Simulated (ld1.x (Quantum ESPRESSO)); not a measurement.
PBE PAW dataset for indium (In), scalar-relativistic all-electron reference.

```json
{
 "Element": "In",
 "Generator": "ld1.x (Quantum ESPRESSO) 7.5",
 "Type": "PAW",
 "Functional": "PBE",
 "Relativity": "scalar-relativistic",
 "Frozen core": "[Kr] 4d10",
 "Valence charge": "3",
 "Reference configuration": "5s1 5p0 (charge +2)",
 "Partial waves": "5s (bound): rcut 1.90, rcutus 2.20 bohr; 5s channel at -1.1 Ry: rcut 1.90, rcutus 2.20 bohr; 5p (bound, empty): rcut 1.65, rcutus 2.15 bohr; 5p channel at -0.75 Ry: rcut 1.65, rcutus 2.15 bohr; 5d channel at 0.15 Ry: rcut 1.60, rcutus 1.80 bohr; 5d channel at 1.9 Ry: rcut 1.60, rcutus 1.80 bohr",
 "Local potential": "all-electron potential smoothed inside 1.85 bohr (lloc = -1)",
 "Core correction": "a·sin(br)/r model core inside 1.70 bohr",
 "Augmentation charge": "BESSEL, radius 1.80 bohr"
}
```

All-electron outer shells of the reference configuration (PBE, scalar-relativistic, ld1.x):

```tsv
shell	level (eV)	outermost node (bohr)	outermost maximum (bohr)
5s	-23.67	1.02	2.06
5p	-16.22	1.13	2.45
```

Task: Does this generation succeed?

Result: No. ld1.x (Quantum ESPRESSO) 7.5 stopped with "new_paw_hamiltonian: negative rho": the spherical valence density built from the smooth waves and the augmentation charge turned negative at some radius.

Cost: the run behind this lasted 0.2 s of wall time on one thread (processor not recorded).
